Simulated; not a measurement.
`BC[SiH2]Cl` + `[SiH3]N[SiH2]Cl` → `[SiH3]N([SiH2]Cl)[SiH2]Cl` + `BC`  (ligand exchange at the Si–C bond)

Computed with an electronic-structure code on PBE0-D4/def2-TZVP structures; ΔE is electronic, products minus reactants. CCSD(T)/CBS is the MP2 limit (def2-TZVPP, def2-QZVPP) plus CCSD(T) − MP2 in def2-TZVPP, frozen cores. This one scheme is used for every species. Functionals use def2-TZVPP. B3LYP here is the variant with VWN-RPA as its local correlation; programs differ in this. One conformer a species, not always the lowest.

`BC[SiH2]Cl`:

```xyz
10

B    -1.372   -0.808    0.249
C     0.162   -0.706    0.279
Si    0.698    0.980   -0.345
Cl    2.753    1.080   -0.295
H    -1.939   -1.190   -0.733
H    -2.026   -0.452    1.187
H     0.668   -1.408   -0.392
H     0.593   -0.763    1.284
H     0.182    2.069    0.516
H     0.280    1.198   -1.749
```

`[SiH3]N[SiH2]Cl`:

Z-matrix (Å, degrees):
```
Si
N 1 1.734
H 1 1.484 2 106.6
H 1 1.487 2 112.3 3 120.0
H 1 1.487 2 110.5 3 -119.6
Si 2 1.708 1 127.5 3 -13.2
H 2 1.011 1 116.1 3 179.3
Cl 6 2.065 2 113.2 1 -84.2
H 6 1.479 2 109.4 1 157.8
H 6 1.477 2 108.8 1 33.9
```

`[SiH3]N([SiH2]Cl)[SiH2]Cl`:

Cartesian coordinates in Å:
```
Si -1.591 -0.480 0.505
N 0.014 -0.003 0.000
Si 1.442 -0.869 0.441
Cl 0.825 -2.459 1.599
Si 0.068 1.414 -0.982
Cl 2.045 1.765 -1.440
H -1.970 -1.813 -0.016
H -1.749 -0.442 1.978
H -2.483 0.549 -0.103
H 2.358 -0.060 1.272
H 2.141 -1.436 -0.731
H -0.441 2.604 -0.265
H -0.659 1.230 -2.258
```

`BC`:

```xyz
7

B    -0.089    0.750    0.450
C     0.125   -0.536   -0.385
H     0.503    0.923    1.478
H    -0.900    1.569    0.122
H     1.098   -1.015   -0.260
H    -0.612   -1.241    0.040
H    -0.125   -0.450   -1.444
```

Q: Is it downhill or uphill in electronic energy at CCSD(T)/CBS, and by how much? (Best estimate.)

A: the program gave: Downhill: ΔE = -0.46 eV.

Q: What do these levels give: PBE-D4, B3LYP-D4, B2PLYP, SCS-MP2/def2-TZVPP, SCS-MP2/def2-QZVPP, MP2/CBS(def2)? (An estimate is asked.)

A: Computed: PBE-D4 -0.37, B3LYP-D4 -0.46, B2PLYP -0.38, SCS-MP2/def2-TZVPP -0.46, SCS-MP2/def2-QZVPP -0.47, MP2/CBS(def2) -0.49 eV.

Largest T1 diagnostic among the species: 0.010.

The D4 term adds −0.16 eV with B3LYP and −0.08 eV with PBE0; it sums over pairs of atoms, weighted by their polarisabilities, and B3LYP, whose exchange is more repulsive, gets the larger term. From PBE to PBE0 (25 % exact exchange), in def2-TZVPP and without D4, ΔE moves by −0.05 eV.

Wall-clock times of runs on species here (7 to 13 atoms): PBE-D4/def2-TZVPP single point (4 runs), 1.5 to 7 s each on 2 threads, plus one NVIDIA H100 GPU for one of the runs; B3LYP-D4/def2-TZVPP single point (4 runs), 2.4 to 7.5 s each on 2 threads, plus one NVIDIA H100 GPU for one of the runs; PBE0-D4/def2-TZVP relaxation (4 runs), 12 to 64 s each on 2 threads, plus one NVIDIA H100 GPU for one of the runs; PBE0-D4/def2-TZVP vibrational analysis (3 runs), 38 s to 2.9 min each on 2 threads. They ran on AMD EPYC 7R13 or Arm Neoverse V1 (where recorded). Some hosts and some GPUs were shared, so the times are rough. The program was a development build.
